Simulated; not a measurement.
Polarisabilities and homonuclear dispersion coefficients (atomic units). All-electron calculation, scalar-relativistic Kohn-Sham, LB94 model potential, spin-unpolarised, spherical densities, finite nucleus; Fermi nuclear charge, rms radius of each element as measured or else 0.836 A^(1/3) + 0.57 fm. Program: a radial shooting solver on a logarithmic mesh with Libxc functionals. Response by self-consistent Sternheimer equations with the Hartree and adiabatic LDA kernel, the relativistic mass of each level held fixed and spin-orbit coupling left out. For heavy and open-shell atoms this level of theory can miss by tens of per cent. "Uncoupled" leaves out the induced potential. Quadrupole and octupole values are given only where no p, d or f shell is open.

species	configuration	alpha1 (bohr^3)	alpha1, uncoupled	alpha2 (bohr^5)	alpha3 (bohr^7)	C6	C8	recommended alpha1
Ho	[Xe] 4f11 6s2	109.1	194.5	-	-	1401	-	165 +/- 10
Ne	[Ne]	2.594	2.986	7.248	40.87	6.110	85.23	2.6611 +/- 3e-05
Ca2+	[Ar]	3.392	5.338	7.574	35.48	11.34	145.4	-
Ba3+	[Kr] 4d10 5s2 5p5	8.269	13.97	-	-	51.98	-	-
Mg+	[Ne] 3s1	23.70	29.55	123.3	1220	86.02	2841	-
Hs+	[Rn] 5f14 6d5 7s2	25.39	49.95	-	-	265.3	-	-

Recommended values: Schwerdtfeger and Nagle, table of static dipole polarisabilities (2023 update), measured or computed.

Beside tabulated values, note that spin-unpolarised runs miss the spin-polarisation part of the exchange energy of open shells.

Timing: 6 timed runs behind this took 0.42 to 7.2 s of wall time each (median 1 s), on one thread (processor not recorded).
